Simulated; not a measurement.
The numbers below are computed, except where a source is named.
Valence configurations of Bh IV (all share [Rn]). Code: a radial shooting solver on a logarithmic mesh with Libxc functionals. Model: scalar-relativistic Kohn-Sham, SCAN, spin-polarised, spherical densities, finite nucleus; open shells are filled with parallel spins first (spin-orbit coupling, left out, can overturn this in heavy ions); meta-GGA in the generalised Kohn-Sham scheme; Fermi nuclear charge, rms radius 5.97 fm (estimated from 0.836 A^(1/3) + 0.57 fm). Energies are relative to 5f14 6d4; eigenvalues in eV for spin up.

5f14 6d4: E (eV) 0.000; moment (Bohr magnetons) 4; e(5f) -65.407; e(6d) -32.306
5f14 6d3 7p1: E (eV) 11.809; moment (Bohr magnetons) 4; e(5f) -69.591; e(6d) -35.321; e(7p) -23.022
5f13.5 6d4 7s0.5: E (eV) 16.983; moment (Bohr magnetons) 5; e(5f) -69.896; e(6d) -33.920; e(7s) -33.509
5f13.5 6d4 7p0.5: E (eV) 22.860; moment (Bohr magnetons) 5; e(5f) -70.800; e(6d) -34.765; e(7p) -22.321
5f14 6d2 7p2: E (eV) 24.647; moment (Bohr magnetons) 4; e(5f) -73.747; e(6d) -38.143; e(7p) -24.613
5f13 6d5: E (eV) 34.303; moment (Bohr magnetons) 6; e(5f) -71.797; e(6d) -34.240
5f12.5 6d4 7s0.5 7p1: E (eV) 67.615; moment (Bohr magnetons) 7; e(5f) -80.759; e(6d) -38.797; e(7p) -24.458; e(7s) -37.004
5f12 6d6: E (eV) 76.305; moment (Bohr magnetons) 6; e(5f) -78.408; e(6d) -35.609
5f12 6d4 7p2: E (eV) 102.36; moment (Bohr magnetons) 8; e(5f) -87.135; e(6d) -42.147; e(7p) -25.772

NIST lists [Rn] 5f14 6d4 as the ground configuration; this level of theory agrees among the configurations tried. The energies are those of spherical high-spin densities, not of single terms. No valid solution was reached for [Rn] 5f14 6d2 7s2.

Timing: 10 timed runs behind this (1 unconverged or failed) lasted 0.3 to 0.76 s of wall time each (median 0.31 s), on one thread (processor not recorded).
